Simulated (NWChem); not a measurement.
|  | SMILES | formula | geometry optimised at |
|---|---|---|---|
| A | [OH][Ca][SH] | CaH2SO | PBE0/def2-SVP |
| B | [CH3][Al]([NH2])[Cl] | CH5AlClN | PBE-D3(BJ)/def2-SVP |
| C | [OH][Al]([F])[SeH] | AlH2SeOF | PBE0/def2-SVP |
| D | [Br][Be][I] | BeIBr | PBE-D3(BJ)/def2-SVP |

Question: Rank by dipole moment, lowest first, as NWChem gives it at OLYP/def2-TZVP; def2 core potentials past Kr. Flexible species stand in one conformer each, which need not be the lowest.

Answer: D (0.29 D), C (1.44 D), B (2.34 D), A (3.90 D)
